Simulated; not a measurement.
Program: an electronic-structure code.

Input:

```yaml
crystal:
  periodic: [false, false, false]
  atoms:
    - { symbol: Si, position_ang: [-0.002094, 0.027672, 0.014946] }
    - { symbol: C, position_ang: [0.109377, -0.109573, 1.929787] }
    - { symbol: H, position_ang: [-0.900254, -0.195735, 2.365969] }
    - { symbol: H, position_ang: [0.696149, -0.997643, 2.224923] }
    - { symbol: H, position_ang: [0.595182, 0.781146, 2.364739] }
    - { symbol: C, position_ang: [1.780918, 0.101404, -0.694615] }
    - { symbol: H, position_ang: [2.37479, -0.764166, -0.352502] }
    - { symbol: H, position_ang: [1.750205, 0.095068, -1.79691] }
    - { symbol: H, position_ang: [2.301653, 1.019443, -0.370825] }
    - { symbol: "N", position_ang: [-0.9289, 1.457405, -0.509739] }
    - { symbol: H, position_ang: [-1.851801, 1.375863, -0.924899] }
    - { symbol: H, position_ang: [-0.604171, 2.412843, -0.394602] }
    - { symbol: C, position_ang: [-0.942655, -1.490244, -0.684402] }
    - { symbol: H, position_ang: [-1.977923, -1.523771, -0.301986] }
    - { symbol: H, position_ang: [-0.977043, -1.453837, -1.786736] }
    - { symbol: H, position_ang: [-0.439835, -2.426377, -0.385348] }
basis:
  gaussian: { orbitals: "6-31G" }
hamiltonian:
  xc: pbe
md:
  timestep: 0.5
  n_steps: 25
  ensemble: nvt_langevin
  initial_velocities: maxwell_boltzmann
  seed: 945225
```

Run as:

```bash
$ dft run input.yaml --threads 1 --pin off --max-ram 2048MiB --backend cpu --events-out ev --progress --plain --runs-dir out
```

Problem. What does the program answer?

Solution. The program refused the input.

```
Error: invalid value for `md.temperature`: is required — the nvt_* ensembles, npt_langevin and the maxwell_boltzmann velocity draw need a target temperature in K
```

The PBE/6-31G dynamics run behind this (16 atoms in its input) lasted 0.02 s of wall time on one thread of Arm Neoverse V2. The host was shared, and the program was a development build.
